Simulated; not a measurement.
Telling isomers of CH3AgSi apart by their spectra

These gas-phase data were calculated for one isomer of CH3AgSi at B3LYP-D4/def2-TZVP (harmonic, unscaled wavenumbers; equilibrium rotational constants with average atomic masses):

| Quantity | Value |
| --- | --- |
| rotational constants | 26.5, 2.015, 1.872 GHz |
| all wavenumbers above 1500 cm⁻¹ | 3222, 3133, 2192 |
| dipole moment | 3.73 D (PBE0/def2-TZVPD) |

Candidates:

(1) `C=[SiH][Ag]`, a singlet
(2) `C[Si][Ag]`, a singlet

Assign the data to one candidate and say why.

Candidate (1). The band at 2192 cm⁻¹ lies where the Si–H stretch is expected; (2) has no mode between 2000 and 2380 cm⁻¹.

The same quantities for all candidates:

```tsv
	rotational constants (GHz)	wavenumbers above 1500 cm⁻¹	dipole (D)	E above the lowest, B3LYP-D4/def2-TZVP (kcal/mol)
(1)	26.5, 2.015, 1.872	3222, 3133, 2192	3.73	0.0
(2)	15.54, 2.215, 1.962	3079, 3064, 3001	1.29	0.1
```

Harmonic stretches to hydrogen usually lie a few per cent above observed fundamentals. Each candidate is one conformer. Atoms past krypton carry core potentials. Programs: an electronic-structure code.

Timing: 6 timed runs behind this (inputs of 6 atoms) took 2.8 to 74 s of wall time each (median 12 s), on 2 threads of Intel Xeon at 2.7 GHz. Launch command: `dft run input.yaml --threads 2 --pin off --max-ram 4350MiB --events-out events.jsonl --progress --plain --runs-dir runs`. The hosts were shared with other jobs. The program was a development build.
